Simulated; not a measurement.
Isolated molecules relaxed with PBE0-D4/def2-TZVP; ΔE leaves out vibrations. CBS: MP2 limit from def2 TZ/QZ plus the TZ coupled-cluster correction, frozen cores. DFT in def2-TZVPP. For Ga outer-core shells are correlated without core-valence functions, which leaves a few kJ/mol of doubt a bond. Scalar relativity is left out up to krypton. Each species was taken in one conformer, which may not be the lowest.

Reaction (cleavage of the Si–Si bond): `BN(C)[SiH2][SiH3]` + `[SiH3][GaH][SH]` → `[SiH3][S][GaH][SiH3]` + `BN(C)[SiH3]`

`BN(C)[SiH2][SiH3]`:

Z-matrix (Å, degrees):
```
C
N 1 1.458
H 1 1.095 2 111.0
H 1 1.090 2 109.8 3 120.1
H 1 1.094 2 111.0 3 -119.9
Si 2 1.758 1 115.8 3 60.0
B 2 1.393 1 121.8 3 -120.0
Si 6 2.336 2 112.2 1 -180.0
H 6 1.492 2 108.4 1 -57.4
H 6 1.492 2 108.4 1 57.4
H 7 1.200 2 119.4 1 180.0
H 7 1.199 2 119.8 1 -0.0
H 8 1.486 6 111.3 2 61.3
H 8 1.486 6 111.3 2 -61.3
H 8 1.490 6 107.3 2 180.0
```

`[SiH3][GaH][SH]`:

```xyz
8

Si   -1.133    0.148   -0.661
Ga    1.203   -0.161   -0.185
S     1.850   -0.238    1.921
H    -1.919    0.271    0.596
H    -1.664   -1.006   -1.438
H    -1.343    1.381   -1.470
H     2.384   -0.323   -1.199
H     0.621   -0.072    2.436
```

`[SiH3][S][GaH][SiH3]`:

```xyz
11

Si    0.731    1.017    2.453
S     1.005   -0.585    1.064
Ga   -0.376    0.095   -0.523
Si   -0.535   -1.311   -2.466
H     1.602    0.737    3.621
H     1.118    2.319    1.853
H    -0.682    1.100    2.904
H    -1.127    1.443   -0.232
H    -0.146   -0.542   -3.680
H    -1.939   -1.772   -2.646
H     0.348   -2.500   -2.347
```

`BN(C)[SiH3]`:

Z-matrix (Å, degrees):
```
C
N 1 1.458
H 1 1.090 2 109.8
H 1 1.095 2 111.1 3 120.0
H 1 1.095 2 111.1 3 -120.0
Si 2 1.751 1 115.8 3 -180.0
B 2 1.396 1 121.9 3 0.1
H 6 1.488 2 109.3 1 -58.8
H 6 1.488 2 109.3 1 58.7
H 6 1.479 2 109.3 1 180.0
H 7 1.197 2 119.3 1 180.0
H 7 1.200 2 119.3 1 -0.0
```

```
             level  ΔE (eV)
            B97M-V    -0.54
           PBE0-D4    -0.52
           ωB97X-V    -0.57
            B2PLYP    -0.62
           LC-ωPBE    -0.55
      MP2/def2-SVP    -0.64
    MP2/def2-TZVPP    -0.70
SCS-MP2/def2-QZVPP    -0.72
```

Question: What does CCSD(T)/CBS give? (An estimate is asked.)

Answer: the program gave: -0.62 eV. The listed levels differ from it by 0.08, 0.10, 0.05, 0.00, 0.07, -0.02, -0.08, -0.10 eV.

Largest T1 diagnostic among the species: 0.014.

Leaving LDA and LC-ωPBE aside and taking each functional with its dispersion term where it has one, the values, not all of them listed here, spread over 0.18 eV, from BHLYP-D4 to PBE-D4. LDA lies +0.05 eV from PBE without D4. In def2-TZVPP, CCSD(T) changes the Hartree–Fock value by +0.15 eV (the triples alone add +0.01 eV) and MP2 changes it by +0.03 eV.

CCSD(T)/CBS has its own doubt, a few kJ/mol and more with outer-core shells, so smaller differences from it don't rank the levels.

Wall-clock times of runs on species here (8 to 15 atoms): PBE-D4/def2-TZVPP single point (4 runs), 2.5 to 4.5 s each; PBE0-D4/def2-TZVPP single point (4 runs), 3.7 to 4.9 s each; CCSD(T)/def2-SVP single point (4 runs), 3.9 to 8.5 s each; B97M-V/def2-TZVPP single point (4 runs), 9 to 18 s each; PBE0-D4/def2-TZVP relaxation (4 runs), 34 to 79 s each; CCSD(T)/def2-TZVPP single point (4 runs), 56 s to 18 min each. They ran on 2 to 4 threads of various Arm Neoverse and Intel Xeon processors (where recorded). Some hosts were shared, and the program was a development build.
